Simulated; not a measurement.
Results of a calculation; reference values are marked as such.
Ionisation ladder of technetium, from Tc22+ to Tc42+. Each ion is in the ground configuration listed by NIST, and IE = E(next ion) - E(this ion), with E = 0 for the bare nucleus. Level of theory: scalar-relativistic Kohn-Sham, PBE, spin-polarised, spherical densities, finite nucleus; open shells are filled with parallel spins first (spin-orbit coupling, left out, can overturn this in heavy ions); Fermi nuclear charge, rms radius 4.4112 fm (a radial shooting solver on a logarithmic mesh with Libxc functionals).

species  configuration  E (hartree)  IE, Delta-SCF (eV)  -e(HOMO) (eV)     HOMO  <r> HOMO (bohr)  IE, NIST (eV)       kind  error (eV)
Tc22+         [Ar] 3d3  -4004.01976              1033.5         1001.6    3d up            0.343           1032     theory        +1.5
Tc23+         [Ar] 3d2  -3966.04072              1098.4         1066.0    3d up            0.337           1102     theory        -3.6
Tc24+         [Ar] 3d1  -3925.67363              1164.5         1131.5    3d up            0.333           1166     theory        -1.5
Tc25+             [Ar]  -3882.87968              1364.3         1334.8       3p            0.366           1354  semi-emp.       +10.3
Tc26+     [Ne] 3s2 3p5  -3832.74114              1424.1         1394.7  3p down            0.363           1412  semi-emp.       +12.5
Tc27+     [Ne] 3s2 3p4  -3780.40533              1483.3         1454.3  3p down            0.359           1480  semi-emp.        +3.8
Tc28+     [Ne] 3s2 3p3  -3725.89410              1562.5         1531.6    3p up            0.355           1559  semi-emp.        +3.5
Tc29+     [Ne] 3s2 3p2  -3668.47387              1624.9         1594.1    3p up            0.352           1638  semi-emp.       -13.1
Tc30+     [Ne] 3s2 3p1  -3608.75845              1686.7         1656.3    3p up            0.349           1689  semi-emp.        -2.3
Tc31+         [Ne] 3s2  -3546.77350              1838.1         1810.1       3s            0.358           1838  semi-emp.        +0.1
Tc32+         [Ne] 3s1  -3479.22390              1905.7         1877.4    3s up            0.355         1900.3  semi-emp.        +5.4
Tc33+             [Ne]  -3409.19080              4543.0         4457.2       2p            0.127           4505  semi-emp.       +38.0
Tc34+     [He] 2s2 2p5  -3242.24004              4716.5         4631.0  2p down            0.126           4681  semi-emp.       +35.5
Tc35+     [He] 2s2 2p4  -3068.91230              4888.0         4803.9  2p down            0.125           4874  semi-emp.       +14.0
Tc36+     [He] 2s2 2p3  -2889.28033              5122.7         5032.3    2p up            0.123           5060  semi-emp.       +62.7
Tc37+     [He] 2s2 2p2  -2701.02343              5305.2         5215.0    2p up            0.122           5361  semi-emp.       -55.8
Tc38+     [He] 2s2 2p1  -2506.06146              5485.3         5396.8    2p up            0.121           5570  semi-emp.       -84.7
Tc39+         [He] 2s2  -2304.47885              5842.3         5774.6       2s            0.140           5838  semi-emp.        +4.3
Tc40+         [He] 2s1  -2089.78004              6017.8         5949.4    2s up            0.139         6008.4     theory        +9.5
Tc41+             [He]  -1868.62819               25046          24773       1s           0.0340        25004.5     theory       +42.0
Tc42+              1s1   -948.18646               25801          25524    1s up           0.0337        25787.0     theory       +14.4

Reference values: NIST Atomic Spectra Database (exp. = measured, semi-emp. = semi-empirical, theory = theoretical value adopted there). Errors are taken from the NIST values before rounding. The ionisation energy per charge of the ion left behind rises most, in proportion, at Tc41+ ([He]), from 146.78 to 596.35 eV. Against the entries that are not theoretical the mean signed error is +0.1 % and the largest -1.5 %. Open shells are spherical and high-spin; term and fine-structure splittings are not resolved.

Run times: 21 timed runs behind this took 0.02 to 0.12 s of wall time each (median 0.08 s), on one thread (processor not recorded).
